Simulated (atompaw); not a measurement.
**Building the PAW (atompaw) potential for Ga (LDA (PW92), scalar-relativistic).**

* Element: Ga (Z = 31)
* Generator: atompaw 4.2.0.5
* Type: PAW
* Functional: LDA (PW92)
* Relativity: scalar-relativistic
* Frozen core: [Ne]
* Valence charge: 21
* Reference configuration: 3s2 3p6 3d10 4s1 4p2
* Partial waves: 3s (bound): rc 1.05 bohr; 4s (bound): rc 1.25 bohr; 3p (bound): rc 0.85 bohr; 4p (bound): rc 1.10 bohr; 3d (bound): rc 1.25 bohr; 3d channel at -1.2 Ry: rc 1.25 bohr
* Local potential: bessel scheme, radius 1.20 bohr
* Core correction: smooth core density matched at 0.80 bohr
* Augmentation charge: besselshape compensation charge, radius 0.95 bohr; PAW radius 1.25 bohr; waves and projectors: custom polynom2 7 10 vanderbiltortho

All-electron outer shells of the reference configuration (LDA (PW92), scalar-relativistic, ld1.x):

```tsv
shell	level (eV)	outermost node (bohr)	outermost maximum (bohr)
2s	-1261.91	0.07	0.18
2p	-1100.06	–	0.15
3s	-149.36	0.27	0.56
3p	-100.58	0.24	0.56
3d	-21.27	–	0.53
4s	-10.28	0.81	1.85
4p	-3.49	0.87	2.44
```

Results:

* Lowest eigenvalue of the overlap operator: 0.58 (p channel)
* Overlap eigenvalues printed by atompaw (projector basis): 1.2, 1.22, 1.71, 90, 5.52e+05, 2.3e+06
* Share of each valence orbital outside the PAW sphere: 3s 2 %, 4s 92 %, 3p 4 %, 4p 97 %, 3d 14 %

A Bessel basis up to 400 Ry misses an occupied level by 1.77 Ry, so cutoffs and ghosts were not judged.

Generation and tests took about 7.5 s on one core of a shared server CPU.
